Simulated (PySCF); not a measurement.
Structure problem from calculated spectra and properties.

Elements present: C, H, O, P and S. Monoisotopic mass: 162.0268 u.

| Item | Value |
| --- | --- |
| 1H NMR | chemical shifts (computed TMS as zero) by class: 4.21 (1 H), 3.55 (3 H), 2.68 (1 H), 2.68 (1 H), 2.39 (1 H), 2.25 (1 H), 1.47 (3 H) ppm [GIAO PBE/pcSseg-1] |
| Dipole | 5.93 D [CAM-B3LYP/def2-SVPD] |
| 13C NMR | chemical shifts (computed TMS as zero) by class: 161.9 (1 C), 91.7 (1 C), 56.3 (1 C), 45.1 (1 C), 44.3 (1 C), 22.8 (1 C) ppm [GIAO PBE/pcSseg-1] |
| Triplet | lowest triplet excitation (Tamm–Dancoff): 4.21 eV [TDA CAM-B3LYP/def2-SVPD] |
| UV, strongest line | among the 10 lowest singlet transitions: S8 at 6.50 eV (191 nm, f = 0.129) [TDDFT CAM-B3LYP/def2-SVPD] |
| NMR, other nuclei | isotropic shieldings of nuclei other than C and H, by class: 197 (1 O), 263 (1 P), 678 (1 S) ppm [GIAO PBE/pcSseg-1] |
| Rotational structure | rotational constants A, B, C: 2.792, 0.635, 0.626 GHz [PBE0-D3(BJ)/def2-SVP] |
| Valence photoelectron | vertical ionisation energy: 8.33 eV [ΔSCF CAM-B3LYP/def2-SVPD] |
| Polarisability | 120.0 au [CAM-B3LYP/def2-SVPD] |
| UV, first state | lowest singlet excitation: 5.98 eV (207 nm, f = 0.007) [TDDFT CAM-B3LYP/def2-SVPD] |

Electronic properties: PySCF, gas phase, density fitting. Levels stand in brackets. Isolated species at its PBE0-D3(BJ)/def2-SVP geometry (one conformer only). Each NMR value is the plain mean over a class of atoms that symmetry, rotation or inversion makes alike.

Question: Which formula fits the mass and the elements?

Answer: C6H11OPS (calculated 162.0268). No other formula that holds each of these elements comes within 0.0003 u with a fitting electron parity and a possible valence count.

Question: Propose a structure and show how it fits.

Answer: Numbering: `[CH3:1][O:2][C:3]1=[CH:4][CH2:5][P@@:6]([CH3:7])(=[S:8])[CH2:9]1`. 6 carbons fall into 6 classes; from least to most shielded: vinylic carbon bearing oxygen [C3] (161.9 ppm), alkene CH carbon [C4] (91.7 ppm), methoxy carbon [C1] (56.3 ppm), ring sp3 carbon bound to phosphorus [C9] (45.1 ppm), ring sp3 carbon bound to phosphorus [C5] (44.3 ppm), chain sp3 carbon bound to phosphorus [C7] (22.8 ppm). Hydrogen classes from least to most shielded: 1 H on an alkene CH carbon, C4 (4.21 ppm), 3 H on a methoxy carbon, C1 (3.55 ppm, a mean of values up to 0.5 ppm apart in this geometry), 1 H on an sp3 carbon bound to phosphorus, C5 (2.68 ppm), 1 H on an sp3 carbon bound to phosphorus, C9 (2.68 ppm), 1 H on an sp3 carbon bound to phosphorus, C5 (2.39 ppm), 1 H on an sp3 carbon bound to phosphorus, C9 (2.25 ppm), 3 H on an sp3 carbon bound to phosphorus, C7 (1.47 ppm, a mean of values up to 0.6 ppm apart in this geometry). The other shieldings belong to: 197 ppm, ether oxygen [O2]; 263 ppm, phosphorus bonded to 3 C and S [P6]; 678 ppm, sulfur bonded to P [S8]. The first electron is taken from the HOMO, whose largest Löwdin shares are 0.74 on the sulfur bonded to P, 0.14 on the phosphorus bonded to 3 C and S and 0.05 on an sp3 carbon bound to phosphorus. The optimised geometry has point group C1 and is an asymmetric top. Structure: `COC1=CC[P@@](C)(=S)C1`. The assignments are read from this structure; whether some other isomer fits the data as well wasn't checked. The mirror image fits equally.

Wall times with 20 atoms in the input: PBE/pcSseg-1 NMR shielding, 97 s; PBE0-D3(BJ)/def2-SVP geometry optimisation, 2.2 min; TDDFT CAM-B3LYP/def2-SVPD, 20 min. They ran on one thread (processor not recorded). Each time covers all that its run computed.
